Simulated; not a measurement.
Species: Md55+. Configuration: [Kr] 4d10. All-electron calculation, Dirac Kohn-Sham, exchange-only PBE, spin-unpolarised, spherical densities, finite nucleus; Fermi nuclear charge, rms radius 5.89 fm (estimated from 0.836 A^(1/3) + 0.57 fm). Program: a radial shooting solver on a logarithmic mesh with Libxc functionals.

Unscreened Slater integrals over Kohn-Sham orbitals (cm^-1). Large and small components are both included.

integral          value
F0(4d5/2,4d5/2)  700480
F2(4d5/2,4d5/2)  354700
F4(4d5/2,4d5/2)  241570
F0(4d5/2,4d3/2)  710720
F2(4d5/2,4d3/2)  358460
G2(4d5/2,4d3/2)  354370
G4(4d5/2,4d3/2)  241530
F0(4d5/2,4p3/2)  693780
F2(4d5/2,4p3/2)  351690
G1(4d5/2,4p3/2)  431070
G3(4d5/2,4p3/2)  277580
F0(4d5/2,4p1/2)  732850
G3(4d5/2,4p1/2)  289840
F0(4d3/2,4d3/2)  721670
F2(4d3/2,4d3/2)  363460
F0(4d3/2,4p3/2)  703550
F2(4d3/2,4p3/2)  354200
G1(4d3/2,4p3/2)  424550
G3(4d3/2,4p3/2)  274750
F0(4d3/2,4p1/2)  745180
G1(4d3/2,4p1/2)  474320
F0(4p3/2,4p3/2)  689690
F2(4p3/2,4p3/2)  355190
F0(4p3/2,4p1/2)  726700
G2(4p3/2,4p1/2)  341550
F0(4p1/2,4p1/2)  774440

Run time: the calculation behind this took 0.13 s (wall time) on one thread (processor not recorded).
